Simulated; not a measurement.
Reactions of C₃H₆AlCl, SMILES `C=C[CH2][AlH][Cl]`.

Calculated with an electronic-structure code (gas phase, PBE0-D4/def2-TZVP geometries, no zero-point term in ΔE). CCSD(T)/CBS adds triple-zeta CCSD(T) − MP2 to the extrapolated MP2 energy (def2 sets, frozen cores). This one scheme is used for every species. DFT in def2-TZVPP. Triplets are unrestricted, without spin–orbit coupling. For Br outer-core shells are correlated without core-valence functions, which leaves a few kJ/mol of doubt a bond. Scalar relativity is left out up to krypton. One conformer a species, not always the lowest. Close contacts that the SMILES don't draw, and that count in the energies: Al···Cl 2.46 Å in `Cl[CH2][AlH][Cl]`.

| reaction | CCSD(T)/CBS(def2) (kcal/mol) |
| --- | --- |
| `C=C[CH2][AlH][Cl]` + `FC(F)(F)S` → `C=CCSC(F)(F)F` + `[AlH2][Cl]` | 10.3 |
| `C=C[CH2][AlH][Cl]` + `C[SiH](C)Br` → `C[SiH](C)[AlH][Cl]` + `C=CCBr` | 40.3 |
| `C=C[CH2][AlH][Cl]` + HCl → `[Cl][AlH][Cl]` + `C=CC` | ? |
| `C=C[CH2][AlH][Cl]` + `N[SiH3]` → `C=CCN[SiH3]` + `[AlH2][Cl]` | ? |
| `C=C[CH2][AlH][Cl]` + `OBS` → `SB[O][AlH][Cl]` + `C=CC` | -34.0 |
| `C=C[CH2][AlH][Cl]` + HCl → `Cl[CH2][AlH][Cl]` + `C=C` | 8.2 |
| `C=C[CH2][AlH][Cl]` + `CC1BC1` → `C=CCC1BC1` + `[CH3][AlH][Cl]` | ? |
| `C=C[CH2][AlH][Cl]` → `C=[CH][AlH][Cl]` + `[CH2]` (triplet) | 105.0 |
| `C=C[CH2][AlH][Cl]` + CH₃OH → `C[O][AlH][Cl]` + `C=CC` | -32.7 |
| `C=C[CH2][AlH][Cl]` + CH₃NH₂ → `C[NH][AlH][Cl]` + `C=CC` | -22.8 |

Problem. Fill in the missing values. (An estimate is asked.)

Solution. The calculation gave: `C=C[CH2][AlH][Cl]` + HCl → `[Cl][AlH][Cl]` + `C=CC`: -38.2 kcal/mol; `C=C[CH2][AlH][Cl]` + `N[SiH3]` → `C=CCN[SiH3]` + `[AlH2][Cl]`: +19.2 kcal/mol; `C=C[CH2][AlH][Cl]` + `CC1BC1` → `C=CCC1BC1` + `[CH3][AlH][Cl]`: -0.3 kcal/mol.

Largest T1 diagnostic: 0.013, for `OBS`.

Wall times of runs on species here (2 to 15 atoms): PBE0-D4/def2-TZVPP single point (25 runs), 0.2 to 8.5 s each on 2 to 4 threads, plus one NVIDIA H100 GPU for one of the runs; PBE0-D4/def2-TZVP vibrational analysis (22 runs), 1.5 s to 4.2 min each on 2 to 4 threads. They ran on various AMD EPYC, Arm Neoverse and Intel Xeon processors (where recorded). Some hosts and some GPUs were shared, so the times are rough. The program was a development build.
